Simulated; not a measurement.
Sc, charge +1, closed-shell singlet (a state made from the parent by changing its charge). This is an excited state: the ion's ground state is a triplet.

Here is a job for the program.
Input:
```yaml
crystal:
  periodic: [false, false, false]
  atoms:
    - {symbol: Sc, position_ang: [0.00000000, 0.00000000, 0.00000000]}
basis:
  gaussian:
    orbitals: 6-31G*
hamiltonian:
  xc: pbe
total_charge: 1
```

### Question
What total energy does PBE/6-31G* in the program give?

### Answer
-760.0601 Eh

### Question
Estimate the number of basis functions that PBE/6-31G* returns for this input.

### Answer
36
